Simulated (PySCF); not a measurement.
Excitations are Tamm–Dancoff values on a coarser integration grid. The basis has no diffuse functions, so Rydberg states are missing or too high.

Z-matrix (Å, degrees):
```
C
H 1 1.1029
H 1 1.1029 2 107.07
N 1 1.4533 2 114.50 3 -118.22
H 4 1.0138 1 110.71 2 64.02
H 4 1.0153 5 108.09 1 119.71
N 1 1.4533 2 106.83 3 123.11
H 7 1.0138 1 110.71 2 -54.34
H 7 1.0153 8 108.09 1 119.71
```
Charge 0, spin multiplicity 1.

Q: Give the dipole moment, S1–T1 gap (TDA) and LUMO at the level r2SCAN-D4/def2-TZVP run with PySCF 2.14.0.

A: 
```yaml
dipole_moment: 1.41 D
S1–T1 gap (TDA): 0.38 eV
LUMO: 1.17 eV
```
